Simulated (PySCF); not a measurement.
A mixed set of molecules.

All values: CAM-B3LYP/def2-SVPD (PySCF) at PBE0-D3(BJ)/def2-SVP geometries, gas phase, one conformer each. Core orbitals are frozen in the response; Δα² is half the sum of the squared differences of the principal polarisabilities. Atoms past krypton carry effective core potentials. The calculation is non-relativistic apart from the core potentials, for germanium and selenium too.

Question: Rank by mean static polarisability, lowest first.
A. `N#[C][GeH2][GeH2][SiH3]`
B. `N#CC=S`
C. `C[S@](=O)c1ccccc1CF`
D. `[H][Ru]([H])(<-[C-]#[O+])(<-[C-]#[O+])(<-[C-]#[O+])<-[C-]#[O+]`
E. `C=CC[Se@](=O)CC(F)(F)F`
F. `O=CO[C@@H]1CC[C@H]2O[C@@H]12`

Answer: B (7.38 Å³), F (11.18 Å³), D (14.24 Å³), E (14.50 Å³), A (16.30 Å³), C (17.36 Å³).

Question: Rank by polarisability anisotropy Δα, lowest first.
A. `[N:1]#[C:2][GeH2:3][GeH2:4][SiH3:5]` with C2–Ge3–Ge4–Si5 -39°
B. cis-RuH2(CO)4, `[H][Ru]([H])(<-[C-]#[O+])(<-[C-]#[O+])(<-[C-]#[O+])<-[C-]#[O+]`
C. `N#CC=S`
D. `[O:1]=[CH:2][O:3][C@@H:4]1[CH2:5][CH2:6][C@H:7]2[O:8][C@@H:9]12` with O1–C2–O3–C4 0°, C2–O3–C4–C5 -122°, O3–C4–C5–C6 -84°, C4–C5–C6–C7 -30°, C5–C6–C7–O8 -45°, C6–C7–O8–C9 99°
E. `[CH2:1]=[CH:2][CH2:3][Se@:4](=[O:5])[CH2:6][C:7]([F:8])([F:9])[F:10]` with C1–C2–C3–Se4 89°, C2–C3–Se4–O5 166°, C3–Se4–C6–C7 169°
F. `[CH3:1][S@:2](=[O:3])[c:4]1[cH:5][cH:6][cH:7][cH:8][c:9]1[CH2:10][F:11]` with C1–S2–C4–C5 -94°, C8–C9–C10–F11 4°

Answer: B (2.62 Å³), D (3.26 Å³), A (4.50 Å³), E (5.53 Å³), C (5.79 Å³), F (7.96 Å³).

All values together:

```
                                                        SMILES    formula  μ (D)  HOMO (eV)  LUMO (eV)  α (Å³)  Δα (Å³)  electrons  α per electron (Å³)  ΔSCF removal energy (eV)
                                  O=CO[C@@H]1CC[C@H]2O[C@@H]12     C6H8O3   2.94      -9.49       0.99   11.18     3.26         68                0.164                         –
                                       N#[C][GeH2][GeH2][SiH3]  CH7Ge2NSi   3.97      -9.51       0.13   16.30     4.50         98                0.166                     10.20
                                           C[S@](=O)c1ccccc1CF    C8H9FOS   4.50      -8.21      -0.11   17.36     7.96         90                0.193                         –
                                                        N#CC=S      C2HNS   2.66      -9.12      -2.89    7.38     5.79         36                0.205                     10.11
                                        C=CC[Se@](=O)CC(F)(F)F  C5H7F3OSe   5.74      -8.46      -0.17   14.50     5.53        106                0.137                      9.06
[H][Ru]([H])(<-[C-]#[O+])(<-[C-]#[O+])(<-[C-]#[O+])<-[C-]#[O+]   C4H2O4Ru   0.80      -9.63      -0.18   14.24     2.62        102                0.140                         –
```

Conformers: `[O:1]=[CH:2][O:3][C@@H:4]1[CH2:5][CH2:6][C@H:7]2[O:8][C@@H:9]12` with O1–C2–O3–C4 0°, C2–O3–C4–C5 -122°, O3–C4–C5–C6 -84°, C4–C5–C6–C7 -30°, C5–C6–C7–O8 -45°, C6–C7–O8–C9 99°; `[N:1]#[C:2][GeH2:3][GeH2:4][SiH3:5]` with C2–Ge3–Ge4–Si5 -39°; `[CH3:1][S@:2](=[O:3])[c:4]1[cH:5][cH:6][cH:7][cH:8][c:9]1[CH2:10][F:11]` with C1–S2–C4–C5 -94°, C8–C9–C10–F11 4°; `[CH2:1]=[CH:2][CH2:3][Se@:4](=[O:5])[CH2:6][C:7]([F:8])([F:9])[F:10]` with C1–C2–C3–Se4 89°, C2–C3–Se4–O5 166°, C3–Se4–C6–C7 169°.

A dash marks a removal energy that wasn't run or isn't settled.

Q: How closely does the mean polarisability follow the number of electrons in this set?

A: The correlation coefficient is 0.87; α per electron runs from 0.137 to 0.205 Å³.

Run times: 6 timed runs behind this (TDDFT CAM-B3LYP/def2-SVPD; inputs of 5 to 20 atoms) took 13 s to 13 min of wall time each (median 1.7 min), on 1 to 2 threads of Intel Xeon Platinum 8259CL or Intel Xeon Platinum 8375C (where recorded). Some hosts were shared, so the times are rough.
